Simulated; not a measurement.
Cost and result up the ladder for 1-butyl-3-methylimidazolium iodide (C8H15IN2) (26 atoms). Total charge 0; singlet. Geometry: PBE-D4/def2-SVP.

The program on 4 threads of Arm Neoverse V2 on a shared host. Times are rough, and most runs start from the orbitals of an earlier one. r2SCAN0-D4/def2-TZVP serves as the yardstick here, not as an exact answer. Differences are given only for rows in sets of like size (and for xTB, whose basis is part of the method), since another set adds its own error. Binding counts from free atoms at the same level (C triplet, N quartet, H doublet, I doublet; other spins of the atoms weren't run), without zero-point energy or a counterpoise term.

In the def2 sets I takes a core potential; there is no spin–orbit coupling. Correlated methods freeze 14 core orbitals; core or outer-core shells of I are correlated, in sets that lack core-valence functions. The rows differ in basis, and correlated rows in double-zeta sets carry the largest basis error.

Correlated methods converge slowly with the basis, most of all in double-zeta sets.

| level | functions | binding energy per atom (eV) | difference from r2SCAN0-D4/def2-TZVP (eV) |
| --- | --- | --- | --- |
| BLYP-D4/def2-TZVP | 450 | 4.19 | 0.06 |
| PBE-D4/def2-TZVP | 450 | 4.31 | 0.18 |
| MP2/def2-SVP | 241 | 4.06 | – |
| r2SCAN-D4/def2-TZVP (with forces) | 450 | 4.19 | 0.06 |
| r2SCAN0-D4/def2-TZVP | 450 | 4.13 | 0.00 |
| PBE-D4/def2-SVP | 241 | 4.37 | – |
| PBE0-D4/def2-TZVP (with forces) | 450 | 4.23 | 0.10 |
| PBE0-D4/def2-SVP | 241 | 4.29 | – |

**Question.** Estimate how long each takes.

**Answer.** PBE-D4/def2-SVP 4.7 s; PBE0-D4/def2-SVP 8.5 s; MP2/def2-SVP 8.5 s; PBE-D4/def2-TZVP 10 s; BLYP-D4/def2-TZVP 11 s; r2SCAN-D4/def2-TZVP (with forces) 22 s; r2SCAN0-D4/def2-TZVP 29 s; PBE0-D4/def2-TZVP (with forces) 34 s. On shared hardware such times vary by a factor of up to 3.
